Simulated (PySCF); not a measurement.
## Electron correlation in Ra(77+) (radium, charge +77)

[Ne] 3s1, 2S determinant. All numbers are calculated (PySCF 2.14, scalar relativity by spin-free X2C-1e, in an uncontracted even-tempered set (16 s from 27 bohr⁻², ratio 2.5; 12 p from 35 bohr⁻², ratio 2.5; 4 d from 120 bohr⁻², ratio 2.7; 4 f from 190 bohr⁻², ratio 2.7)). Frozen: 1s2; 9 electrons correlated; the 16 highest virtual orbitals of each spin left out.

```json
{"level": "CCSD", "correlation energy (mhartree)": "-378.00"}
{"level": "(T)", "correlation energy (mhartree)": "-0.04"}
{"level": "CCSD(T)", "correlation energy (mhartree)": "-378.04"}
```

Diagnostics: T1 = 2.6e-05, D1 = 0.0001, largest double amplitude 0.001.

Q: Is a single reference adequate?

A: Yes, within this model without spin-orbit coupling: T1 lies below 0.03 and no double amplitude reaches 0.07.

At this charge the one-electron X2C treatment keeps the bare 1/r₁₂, with no two-electron picture change or Breit term. The effect here is smaller than on the frozen 1s shell; and a scalar Hamiltonian misses the large spin-orbit splitting of the p shells, which matters for ns² → np² pairs.
